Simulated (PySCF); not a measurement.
O (SMILES [O-]), charge -1, doublet; PySCF with CCSD/6-31G.

Starting point, a job that works:

The PySCF input:
```python
from pyscf import gto, scf, cc

mol = gto.M(
    atom='''
O     0.00000000    0.00000000    0.00000000
''',
    basis='6-31g',
    charge=-1,
    spin=1,
    verbose=4,
)

mf = scf.UHF(mol)
mf.kernel()

mycc = cc.CCSD(mf)
mycc.kernel()
print('E(CCSD) = %.10f' % mycc.e_tot)
mf.analyze()
```

It converges to -74.80769 Eh.

Edit:
```diff
     charge=-1,
-    spin=1,
+    spin=2,
 )
```

**Question.** What does the program do after this edit?

**Answer.** spin was given the multiplicity 2S+1, but PySCF reads 2S. The program stops before any SCF cycle: `RuntimeError: Electron number 9 and spin 2 are not consistent`.

Edit:
```diff
     charge=-1,
-    spin=1,
+    spin=3,
 )
```

**Question.** What happens when this is run?

**Answer.** The spin was typed as 3, another state of the same parity. The run ends without an error, but with the wrong result: -73.87867 Eh against -74.80769 Eh for the correct input (583.0 kcal/mol). Signs: electrons (alpha, beta) 6, 3 in place of 5, 4; <S^2> 3.75 in place of 0.75.

Edit:
```diff
 mf = scf.UHF(mol)
+mf.max_cycle = 2
 mf.kernel()
```

**Question.** What does the program do after this edit?

**Answer.** The correlated step ran on an unconverged SCF. The run doesn't converge: `SCF not converged.`.
